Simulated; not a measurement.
Values are calculated unless marked as measured or tabulated.
The arsenic ion As4+, 29 electrons, occupied as [Ar] 3d10 4d1 (not the ground configuration). Code: a radial shooting solver on a logarithmic mesh with Libxc functionals. Model: scalar-relativistic Kohn-Sham, LDA (Slater exchange, Perdew-Wang correlation), spin-polarised, spherical densities, finite nucleus; open shells are filled with parallel spins first; Fermi nuclear charge, rms radius 4.0968 fm.

Unscreened Slater integrals over Kohn-Sham orbitals (cm^-1). They are taken over the spin-up orbitals.

integral    value
F0(4d,4d)   80331
F2(4d,4d)   42254
F4(4d,4d)   28348
F0(4d,3d)  106910
F2(4d,3d)   19631
F4(4d,3d)  8720.8
G0(4d,3d)  7998.4
G2(4d,3d)  8213.9
G4(4d,3d)  5980.7
F0(4d,3p)  107360
F2(4d,3p)   17778
G1(4d,3p)  6741.8
G3(4d,3p)  5442.0
F0(4d,3s)  107620
G2(4d,3s)  5990.3
F0(3d,3d)  303730
F2(3d,3d)  143520
F4(3d,3d)   89881
F0(3d,3p)  311150
F2(3d,3p)  148500
G1(3d,3p)  181140
G3(3d,3p)  111390
F0(3d,3s)  315100
G2(3d,3s)  137920
F0(3p,3p)  321680
F2(3p,3p)  160870
F0(3p,3s)  325660
G1(3p,3s)  215230
F0(3s,3s)  330090

Derived for the open shells (J is the average intra-shell exchange parameter used in DFT+U). 4d: Racah B = F2/49 - 5 F4/441 = 540.9 cm^-1, C = 35 F4/441 = 2250 cm^-1, C/B = 4.16, F4/F2 = 0.671, J = (F2 + F4)/14 = 5043 cm^-1.

The calculation behind this took 0.15 s on one thread (processor not recorded).
